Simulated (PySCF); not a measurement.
**Two-component Hartree-Fock for At⁵⁵⁺ (astatine, charge +55)**

Start: [Ar] 3d10 4s2. Calculated with PySCF 2.14 in an uncontracted even-tempered set (16 s from 8.9 bohr⁻², ratio 2.8; 13 p from 12 bohr⁻², ratio 2.8; 8 d from 21 bohr⁻², ratio 2.8; 4 f from 46 bohr⁻², ratio 3): generalised Hartree-Fock with the X2C-1e Hamiltonian and a Gaussian nucleus; one run each with spin-orbit coupling (SO) switched off, then screened by Boettger's factors.

```tsv
spinor shell	electrons	ε, spin-free (eV)	ε, screened SO (eV)	weight of nominal j (screened SO)	rms radius, screened SO (bohr)
1s1/2	2	-99490.3	-99445.4	1.000	0.0172
2s1/2	2	-20758.2	-20744.8	1.000	0.0693
2p1/2	2	-18154.6	-20057.2	1.000	0.0584
2p3/2	4	-18154.6	-17440.8	1.000	0.0670
3s1/2	2	-7334.0	-7330.3	1.000	0.175
3p1/2	2	-6577.1	-7028.9	1.000	0.166
3p3/2	4	-6577.1	-6404.2	1.000	0.182
3d3/2	4	-5861.4	-5940.3	1.000	0.157
4s1/2	2	-3552.4	-3551.6	1.000	0.360
```

(1) Where does 3d5/2 lie, and what is the 3d spin-orbit splitting (screened SO)?

| quantity | spin-free | screened SO |
| --- | --- | --- |
| E (hartree) | -20449.89051 | -20496.29888 |
| M_J | 0 | 0 |
| ⟨J²⟩ | 0.000 | 0.000 |
| ⟨L²⟩ | 0.000 | 0.116 |
| ⟨S²⟩ | 0.000 | 0.116 |

Breit and QED terms are absent; they matter most for the inner s and p1/2 levels.

Densities and radii are taken from the X2C orbitals without a picture-change correction, which distorts them close to the nucleus.

Without spin-orbit coupling the j labels of p, d and f shells carry no meaning; the spin-free column gives the mean over the occupied spinors of each nl shell.

Results:

(1) At -5807.8 eV, 132.43 eV above 3d3/2.
